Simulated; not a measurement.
The numbers below are computed, except where a source is named.
All-electron atom: the hafnium ion Hf3+ in [Xe] 4f14 5d1 (the NIST ground configuration). Code: a radial shooting solver on a logarithmic mesh with Libxc functionals. Model: scalar-relativistic Kohn-Sham, exchange-only LDA, spin-polarised, spherical densities, finite nucleus; open shells are filled with parallel spins first (spin-orbit coupling, left out, can overturn this in heavy ions); Fermi nuclear charge, rms radius 5.347 fm.

Unscreened Slater integrals over Kohn-Sham orbitals (cm^-1). They are taken over the spin-up orbitals. Empty in this configuration: 6s.

| integral | value |
|---|---|
| F0(5d,5d) | 101270 |
| F2(5d,5d) | 52798 |
| F4(5d,5d) | 34769 |
| F0(5d,4f) | 130210 |
| F2(5d,4f) | 30130 |
| F4(5d,4f) | 14301 |
| G1(5d,4f) | 13327 |
| G3(5d,4f) | 10877 |
| G5(5d,4f) | 8292.4 |
| F0(5d,5p) | 117750 |
| F2(5d,5p) | 56254 |
| G1(5d,5p) | 65708 |
| G3(5d,5p) | 40384 |
| F0(5d,5s) | 122390 |
| G2(5d,5s) | 40499 |
| F0(5d,6s) | 80544 |
| G2(5d,6s) | 24484 |
| F0(4f,4f) | 302310 |
| F2(4f,4f) | 143080 |
| F4(4f,4f) | 89650 |
| F6(4f,4f) | 64463 |
| F0(4f,5p) | 180660 |
| F2(4f,5p) | 59048 |
| G2(4f,5p) | 28774 |
| G4(4f,5p) | 22502 |
| F0(4f,5s) | 204990 |
| G3(4f,5s) | 35259 |
| F0(4f,6s) | 92752 |
| G3(4f,6s) | 3710.7 |
| F0(5p,5p) | 148740 |
| F2(5p,5p) | 80049 |
| F0(5p,5s) | 159720 |
| G1(5p,5s) | 106130 |
| F0(5p,6s) | 86824 |
| G1(5p,6s) | 8173.6 |
| F0(5s,5s) | 174310 |
| F0(5s,6s) | 88607 |
| G0(5s,6s) | 4485.6 |
| F0(6s,6s) | 71146 |

Derived for the open shells (J is the average intra-shell exchange parameter used in DFT+U). 5d: Racah B = F2/49 - 5 F4/441 = 683.3 cm^-1, C = 35 F4/441 = 2759 cm^-1, C/B = 4.04, F4/F2 = 0.659, J = (F2 + F4)/14 = 6255 cm^-1.

The calculation behind this needed 0.38 s on one thread (processor not recorded).
